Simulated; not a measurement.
Stretching the B1–H2 bond in BH5O (SMILES B.O) (multiplicity 1 held, fragments rigid). Energies count from the point at 1.199 Å.
Geometry at that point (charge 0, multiplicity 1):
```xyz
7

B      0.87513     0.07070     0.37828
H      1.25509    -1.06675     0.38231
H      1.39181     0.79227    -0.43629
H      0.66168     0.56389     1.45037
O     -0.73149    -0.11392    -0.23248
H     -0.68943    -0.48883    -1.12210
H     -1.14292     0.75733    -0.30587
```

R- and RO- levels are restricted; in cc, def2 and unpolarised 6-31G sets they are followed outwards from rest. U- levels take the lowest unrestricted solution at each point, which mixes spins at long bonds. Active spaces are followed from a long bond inwards. Curves can end on different states.

Correlated levels freeze the cores.

Programs: an electronic-structure code. Values without a source in brackets are computed.

```tsv
level	energy at R = 3.838 Å (kcal/mol)
R-HF/cc-pVDZ	158.69
U-MP2/cc-pVDZ	103.21
R-SCS-MP2/cc-pVDZ	…
U-CCSD/cc-pVDZ	105.69
R-CCSD(T)/cc-pVDZ	91.97
U-CCSD(T)/cc-pVDZ	105.95
SC-NEVPT2 on CASSCF(2,2)/cc-pVDZ	101.96
FIC-NEVPT4(SD) on CASSCF(2,2)/cc-pVDZ	104.62
FIC-MRCISD+Q on CASSCF(2,2)/cc-pVDZ	105.09
```

The R-CCSD(T) value lies well below the unrestricted and multireference ones because coupled cluster on a closed-shell reference breaks down at so long a bond: it is a failure of the method, not the bond's true energy.

Problem. Fill in the missing entries.

Solution. 
- R-SCS-MP2/cc-pVDZ, energy at R = 3.838 Å (kcal/mol): 137.10

Doubts at one or more of the structures used: a restricted determinant that unrestricted orbitals would lower (R-HF/cc-pVDZ, R-SCS-MP2/cc-pVDZ, R-CCSD(T)/cc-pVDZ); a spin-contaminated determinant (U-MP2/cc-pVDZ, U-CCSD/cc-pVDZ, U-CCSD(T)/cc-pVDZ); other coupled-cluster roots lie near (R-CCSD(T)/cc-pVDZ); T1 above 0.05 (R-CCSD(T)/cc-pVDZ).
